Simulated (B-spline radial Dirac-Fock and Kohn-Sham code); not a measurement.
**The M5 (3d5/2) hole of nobelium ions: width and yield against charge**

Model: independent-particle radiative and Coulomb Auger rates from relativistic LDA hole-state orbitals, with Dirac-Fock energies. Program: a B-spline atomic structure program. Tabulated ground configurations, configuration averages; single configurations, so decays that open only by mixing (as 1s 2s² with 1s 2p² in Be-like ions) are missing and such tiny yields are far too low.

```tsv
ion	configuration	radiative (eV)	non-radiative (eV)	yield
No	[Rn] 5f14 7s2	0.333	4.61	0.0673
No⁺	[Rn] 5f14 7s1	0.333	4.61	0.0673
No²⁺	[Rn] 5f14	0.333	4.61	0.0673
No³⁺	[Rn] 5f13	0.332	4.61	0.0672
No⁴⁺	[Rn] 5f12	0.331	4.60	0.0672
No⁵⁺	[Rn] 5f11	0.330	4.59	0.0671
No⁶⁺	[Rn] 5f10	0.329	4.58	0.0670
No⁷⁺	[Rn] 5f9	0.327	4.57	0.0668
```

Values without a named source are computed, but for edge energies of neutral atoms, which are taken from tables.
